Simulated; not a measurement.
Basis sets compared for MgMe(SMe) (C₂H₆MgS). Total charge 0; singlet. Geometry PBE-D4/def2-SVP. The program on 4 threads of Intel Xeon on a shared host; times are rough, and most runs start from earlier orbitals.

Cartesian coordinates in Å:
```
Mg 0.898 0.025 -0.112
C 1.838 -1.619 -1.015
H 1.529 -1.738 -2.075
H 1.598 -2.568 -0.491
H 2.943 -1.507 -1.004
S -0.098 1.888 0.878
C -1.889 1.431 0.938
H -2.277 1.073 -0.037
H -2.448 2.348 1.204
H -2.094 0.668 1.715
```

Binding counts from free atoms (Mg singlet, C triplet, H doublet, S triplet) in the same basis, without a counterpoise term.

| level | functions | energy (Eh) | HOMO (eV) | LUMO (eV) | binding per atom (eV) | wall time |
| --- | --- | --- | --- | --- | --- | --- |
| PBE-D4/def2-SVP | 94 | -677.4545 | -5.04 | -1.44 | 3.50 | 3.2 s |
| PBE0-D4/def2-SVP | 94 | -677.5240 | -6.24 | -0.79 | 3.46 | 3.7 s |

Question: Estimate the rows for PBE-D4/def2-TZVP, PBE0-D4/def2-TZVP.

Answer: 
```tsv
level	functions	energy (Eh)	HOMO (eV)	LUMO (eV)	binding per atom (eV)	wall time
PBE-D4/def2-TZVP	167	-677.7535	-5.16	-1.59	3.49	5.5 s
PBE0-D4/def2-TZVP	167	-677.8187	-6.32	-0.92	3.45	7 s
```
